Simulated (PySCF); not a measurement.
Predicted microwave data (PBE0-D3(BJ)/def2-SVP geometry optimisation, gas phase in PySCF) for one isomer of C3H6Se:

- Rotational constants: A = 15469, B = 2521, C = 2388 MHz
- Dipole components: |μa| = 1.19 D, |μb| = 0.61 D, |μc| = 0.36 D
- Inertial defect: -21.48 u·Å²
- κ: -0.98

Problem. Which structure is it? (One computed conformer of each.)
A. `[SeH:1][CH:2]1[CH2:3][CH2:4]1` with H–Se1–C2–C3 143°
B. `CC(C)=[Se]`
C. `[CH2:1]=[CH:2][Se:3][CH3:4]` with C1–C2–Se3–C4 -1°

Solution. A. It is [SeH]C1CC1, a near-prolate asymmetric top. The candidates at the same level (rigid rotor, commonest isotopes):

| SMILES | A (MHz) | B (MHz) | C (MHz) | μa (D) | μb (D) | μc (D) | Δ (u·Å²) | point group | rotor |
| --- | --- | --- | --- | --- | --- | --- | --- | --- | --- |
| CC(C)=[Se] | 8781 | 3037 | 2322 | 2.77 | 0.00 | 0.00 | -6.28 | C2v | asymmetric top |
| C=C[Se]C | 8028 | 3766 | 2607 | 0.19 | 1.02 | 0.01 | -3.28 | – | asymmetric top |
| [SeH]C1CC1 | 15469 | 2521 | 2388 | 1.19 | 0.61 | 0.36 | -21.48 | – | near-prolate asymmetric top |

`C=C[Se]C` has B 49 % too high; `CC(C)=[Se]` has A 43 % too low. No structure here is proved a minimum.

Timing: 3 timed runs behind this (PBE0-D3(BJ)/def2-SVP geometry optimisation; inputs of 10 atoms) took 21 to 28 s of wall time each, on one thread of AMD EPYC 9R14 or Arm Neoverse V2 (where recorded). Some hosts were shared with other jobs.
